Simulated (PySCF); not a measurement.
**Magnetic susceptibility: `InChI=1S/C5H3BrFN/c6-4-3(1-2-8)5(4)7/h3H,1H2/t3-/m1/s1`**

Geometry:
| atom | x (Å) | y (Å) | z (Å) |
| --- | --- | --- | --- |
| N1 | -2.606 | 1.513 | -0.472 |
| C2 | -1.875 | 0.636 | -0.438 |
| C3 | -0.938 | -0.461 | -0.380 |
| C4 | 0.187 | -0.145 | 0.597 |
| C5 | 1.572 | -0.664 | 0.361 |
| F6 | 2.323 | -1.742 | 0.401 |
| C7 | 1.426 | 0.605 | 0.126 |
| Br8 | 2.092 | 2.244 | -0.398 |
| H9 | -0.540 | -0.632 | -1.384 |
| H10 | -1.476 | -1.358 | -0.056 |
| H11 | -0.160 | 0.006 | 1.617 |

Method used: PySCF 2.14.0, GIAO wB97X-D/pcSseg-1 magnetisability, rotational g tensor and spin-rotation constants, non-relativistic, gas phase. Geometry: GFN2-xTB.

The calculation is non-relativistic, which matters for the atoms heavier than Zn.

What are the magnetisability and the molar susceptibility?

Isotropic -1347 × 10⁻³⁰ J/T², or -81.1 × 10⁻⁶ cm³/mol; principal values -1395, -1368, -1278 × 10⁻³⁰ J/T², anisotropy 107 × 10⁻³⁰ J/T² (root of half the summed squared differences of the principal values). The susceptibility is in cgs units.

Split it along the inertial axes a, b, c into diamagnetic and paramagnetic parts about the centre of mass, with the quadrupole moment.


```
axis  χ (10⁻⁶ cm³/mol)  diamagnetic (10⁻⁶ cm³/mol)  paramagnetic (10⁻⁶ cm³/mol)  summed x² of all electrons (Å²)  quadrupole Θ (D Å)
   a             -78.9                      -843.8                        765.0                            263.6               +0.42
   b             -83.9                     -1201.7                       1117.8                            179.3               -7.92
   c             -80.6                     -1879.0                       1798.4                             19.6               +7.49
```
Anisotropies 2χaa − χbb − χcc = +6.8 and 2χbb − χaa − χcc = -8.3 × 10⁻⁶ cm³/mol. Θ is traceless in Buckingham's convention.

And the rotational g tensor?


```tsv
axis	rotational constant (GHz)	g	nuclear part	electronic part
a	1.4234	-0.0194	0.4921	-0.5115
b	0.9753	-0.0087	0.5034	-0.5122
c	0.5942	-0.0088	0.4933	-0.5020
```
Asymmetric top; isotopes 79Br, 12C, 19F, 1H, 14N; no vibrational averaging.

Timing: the PySCF run behind this (11 atoms in its input) needed 37 s (wall time) on one thread of Arm Neoverse V1, with a peak memory of 0.89 GiB. The host was shared, so the time is rough.
